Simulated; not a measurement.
The numbers below are computed, except where a source is named.
Problem. These are the eigenvalues of the occupied orbitals of an atom or ion with whole-number occupations (eV). Code: a radial shooting solver on a logarithmic mesh with Libxc functionals. Model: Dirac Kohn-Sham, LDA (Slater exchange, Perdew-Wang correlation), spin-unpolarised, spherical densities, finite nucleus; Fermi nuclear charge, rms radius of each element as measured or else 0.836 A^(1/3) + 0.57 fm.

orbital  eigenvalue
1s1/2     -169169.7
2s1/2     -33653.22
2p1/2     -32722.79
2p3/2     -24341.33
3s1/2     -8922.724
3p1/2     -8473.586
3p3/2     -6468.734
3d3/2     -5760.574
3d5/2     -5398.355
4s1/2     -2504.225
4p1/2     -2288.241
4p3/2     -1727.588
4d3/2     -1388.423
4d5/2     -1293.594
4f5/2     -846.8062
4f7/2     -819.4615
5s1/2     -645.7476
5p1/2     -551.8766
5p3/2     -396.8443
5d3/2     -259.6554
5d5/2     -237.2092
6s1/2     -138.7771
6p1/2     -107.5658
5f5/2      -79.9401
6p3/2      -79.0703
5f7/2      -75.8214
6d3/2      -43.9842
6d5/2      -41.5855

Which element is it, and in what charge state? The configuration may be excited. Open shells, if any, are shared by 2j + 1.

Solution. Z = 107, bohrium, charge +4: Bh4+ in [Rn] 5f14 6d3. The list shows which subshells hold electrons but not how many an open one holds; the 1s level, -6216.9 hartree, gives Z - s = 111.5 by -(Z - s)^2/2, which with screening and relativity narrows Z to a few neighbours, and the depths of the outer levels then fix element, charge and occupations together.

Run time: the calculation behind this needed 0.3 s (wall time) on one thread of Arm Neoverse N1. The host was shared with other jobs, which can slow a run.
